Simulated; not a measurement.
`FC[CH2][GeH2][F]` + GeH₄ → `[F][GeH2][GeH3]` + `CCF`  (formal exchange of groups at a Ge–C bond)

Isolated molecules relaxed with PBE0-D4/def2-TZVP; ΔE leaves out vibrations. CCSD(T)/CBS adds triple-zeta CCSD(T) − MP2 to the extrapolated MP2 energy (def2 sets, frozen cores). DFT in def2-TZVPP. For Ge outer-core shells are correlated without core-valence functions, which leaves a few kJ/mol of doubt a bond. Scalar relativity is left out up to krypton. Each species was taken in one conformer, which may not be the lowest.

**Question.** Is it downhill or uphill in electronic energy at CCSD(T)/CBS, and by how much? (Best estimate.)

**Answer.** Computed: Downhill: ΔE = -8.2 kcal/mol.

**Question.** What do these levels give: PBE-D4, ωB97X-V, ωB97M-V, PBE0, HF/CBS(def2), MP2/CBS(def2)? (An estimate is asked.)

**Answer.** Computed: PBE-D4 -10.5, ωB97X-V -8.4, ωB97M-V -8.6, PBE0 -10.4, HF/CBS(def2) -9.2, MP2/CBS(def2) -7.7 kcal/mol.

Largest T1 diagnostic among the species: 0.012.

In def2-TZVPP, CCSD(T) changes the Hartree–Fock value by +1.2 kcal/mol (the triples alone add +0.3 kcal/mol) and MP2 changes it by +1.7 kcal/mol.

Wall-clock times of runs on species here (5 to 11 atoms): PBE-D4/def2-TZVPP single point (4 runs), 0.8 to 2.9 s each; CCSD(T)/def2-TZVPP single point (4 runs), 2.8 s to 5.7 min each. They ran on 2 to 4 threads of Arm Neoverse V1 or Arm Neoverse V2 (where recorded). Some hosts were shared, so the times are rough. The program was a development build.
